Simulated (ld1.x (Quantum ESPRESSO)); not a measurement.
## Pseudopotential generation for vanadium (V): PAW, PBE, scalar-relativistic.

vanadium (V), PAW, made with ld1.x (Quantum ESPRESSO) 7.5 (PBE, scalar-relativistic). Core [Ar], reference 3d3 4s2 4p0. Waves: 4s (bound): rcut 2.30, rcutus 2.85 bohr; 4s channel at 1.6 Ry: rcut 2.30, rcutus 2.85 bohr; 4p (bound, empty): rcut 3.45, rcutus 4.45 bohr; 4p channel at 0.6 Ry: rcut 3.45, rcutus 4.45 bohr; 3d (bound): rcut 1.10, rcutus 1.40 bohr; 3d channel at 0.1 Ry: rcut 1.10, rcutus 1.40 bohr. Local part: all-electron potential smoothed inside 1.10 bohr (lloc = -2). Core correction: a·sin(br)/r model core inside 1.25 bohr. Augmentation charge: PSQ, inside the norm-conserving radii.

All-electron outer shells of the reference configuration (PBE, scalar-relativistic, ld1.x):

| shell | level (eV) | outermost node (bohr) | outermost maximum (bohr) |
| --- | --- | --- | --- |
| 3s | -70.24 | 0.38 | 0.82 |
| 3p | -44.04 | 0.35 | 0.84 |
| 3d | -5.16 | – | 0.90 |
| 4s | -4.70 | 1.17 | 2.76 |
| 4p | -1.44 | 1.30 | 3.63 |

Q: Does the generator finish with these settings?

A: Yes, a potential is produced and its reference levels are reproduced.

Q: Does the potential have ghost states?

A: Ghost state, extra bound levels that the all-electron valence spectrum of the same l lacks: s at -62.7 eV (p not tested). A true bound ghost makes a file unfit for plane-wave use.

Q: Is the overlap operator S = 1 + Σ q|β⟩⟨β| positive definite (Bessel basis up to 400 Ry)?

A: No: its lowest eigenvalue is -1.005, in the p channel, so the generalised eigenproblem breaks down once the basis is large enough.

Q: Tests: 3d3 4s1 4p0; 3d3 4s0 4p0; 3d2 4s0 4p0; 3d3.5 4s1.5 4p0; 3d3 4s0 4p2; 3d3 4s1 4p1; 3d4 4s1 4p0. Which has the largest error in its energy relative to the reference configuration, and how large is it?

A: 3d2 4s0 4p0, with -520 meV (all-electron minus pseudo) on +50.93 eV.

Its overlap operator is not positive definite in a basis up to 400 Ry (lowest eigenvalue p -1.00), so the file is unfit for use: the generalised eigenproblem breaks down once the basis is large enough, and its test numbers describe a broken file.

Cost: the run behind this needed 1.8 s of wall time on one thread (processor not recorded).
